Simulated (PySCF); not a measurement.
# NMR parameters of AlMe2(dmp)

AlMe2(dmp), C7H18AlN, point group C1.

Geometry:
| atom | x (Å) | y (Å) | z (Å) |
| --- | --- | --- | --- |
| Al1 | 0.773 | 0.754 | 0.499 |
| C2 | 0.491 | 0.695 | 2.463 |
| H3 | -0.573 | 0.726 | 2.761 |
| H4 | 0.962 | 1.578 | 2.931 |
| H5 | 0.945 | -0.187 | 2.947 |
| C6 | 2.611 | 0.342 | -0.119 |
| H7 | 2.751 | 0.399 | -1.212 |
| H8 | 2.947 | -0.659 | 0.205 |
| H9 | 3.327 | 1.056 | 0.326 |
| C10 | -0.415 | 2.029 | -0.500 |
| C11 | -1.465 | 1.184 | -1.237 |
| C12 | -1.704 | -0.132 | -0.506 |
| N13 | -0.425 | -0.828 | -0.236 |
| C14 | -0.605 | -1.909 | 0.732 |
| C15 | 0.159 | -1.358 | -1.470 |
| H16 | -0.915 | 2.683 | 0.237 |
| H17 | 0.100 | 2.705 | -1.202 |
| H18 | -1.138 | 0.972 | -2.269 |
| H19 | -2.442 | 1.689 | -1.344 |
| H20 | -2.163 | 0.074 | 0.474 |
| H21 | -2.387 | -0.810 | -1.054 |
| H22 | 0.367 | -2.370 | 0.956 |
| H23 | -1.285 | -2.687 | 0.338 |
| H24 | -1.019 | -1.507 | 1.666 |
| H25 | 0.356 | -0.545 | -2.179 |
| H26 | -0.522 | -2.089 | -1.943 |
| H27 | 1.115 | -1.847 | -1.244 |

GIAO calculations in PySCF 2.14.0 with density-fitted response routines on the PBE0-D3(BJ)/def2-SVP structure: isolated species, non-relativistic, equivalent atoms averaged; basis pcSseg-1 (pcSseg-2 on Al).

(1) Give the isotropic shieldings (ppm) with B3LYP, PBE, PBE0.

(2) And the chemical shifts, against references computed in the same way?

(3) Which part of the shielding of Al1 depends on the functional?

Results:

(1) 
```csv
atoms,environment,B3LYP,PBE,PBE0
Al1,"aluminium bonded to 3 C, N",359.3,351.6,368.2
N13,"nitrogen bonded to 3 C, Al",207.1,203.5,214.8
C12,"carbon bonded to C, N, 2 H",113.6,113.3,120.4
C14/C15,"carbon bonded to N, 3 H",133.1,133.5,139.1
C11,"carbon bonded to 2 C, 2 H",152.5,152.6,159.0
C10,"carbon bonded to C, Al, 2 H",175.0,174.9,181.1
C2/C6,"carbon bonded to Al, 3 H",190.6,191.6,195.6
H22/H23/H24/H25/H26/H27,hydrogen on a carbon bonded to N,29.19,28.98,29.09
H20/H21,"hydrogen on a carbon bonded to C, N",29.20,28.93,29.10
H18/H19,hydrogen on a carbon bonded to 2 C,29.68,29.39,29.59
H16/H17,"hydrogen on a carbon bonded to C, Al",31.37,31.06,31.24
H3/H4/H5/H7/H8/H9,hydrogen on a carbon bonded to Al,32.22,32.02,32.09
HOMO–LUMO gap (eV),–,6.83,5.29,7.34
```

(2) 
| atoms | nucleus, reference | B3LYP | PBE | PBE0 |
| --- | --- | --- | --- | --- |
| Al1 | 27Al, [Al(H2O)6]3+ | 211.8 | 209.2 | 208.0 |
| N13 | 15N, NH3 | 56.4 | 61.5 | 50.9 |
| C12 | 13C, TMS | 65.6 | 66.7 | 64.0 |
| C14/C15 | 13C, TMS | 46.1 | 46.6 | 45.3 |
| C11 | 13C, TMS | 26.8 | 27.4 | 25.4 |
| C10 | 13C, TMS | 4.3 | 5.1 | 3.3 |
| C2/C6 | 13C, TMS | -11.4 | -11.6 | -11.1 |
| H22/H23/H24/H25/H26/H27 | 1H, TMS | 2.19 | 2.22 | 2.18 |
| H20/H21 | 1H, TMS | 2.19 | 2.27 | 2.16 |
| H18/H19 | 1H, TMS | 1.70 | 1.81 | 1.68 |
| H3/H4/H5/H7/H8/H9 | 1H, TMS | -0.84 | -0.82 | -0.83 |

(3) Diamagnetic: B3LYP 799, PBE 800, PBE0 799 ppm; paramagnetic: B3LYP -440, PBE -448, PBE0 -431 ppm. The diamagnetic part, set mainly by inner electrons, hardly moves; the paramagnetic part goes with low-lying magnetically allowed excitations and carries the spread.

Experimental scales use liquid or dissolved standards, which lie at an offset from isolated NH3 (liquid NH3: subtract about 20 ppm).

Wall time of the runs with 27 atoms in the input: B3LYP/pcSseg-1 Al:pcSseg-2 NMR shielding, 65 s; PBE0/pcSseg-1 Al:pcSseg-2 NMR shielding, 88 s; PBE/pcSseg-1 Al:pcSseg-2 NMR shielding, 97 s. They ran on one thread of Arm Neoverse V1. Each time covers all that its run computed. The hosts were shared, so the times are rough.
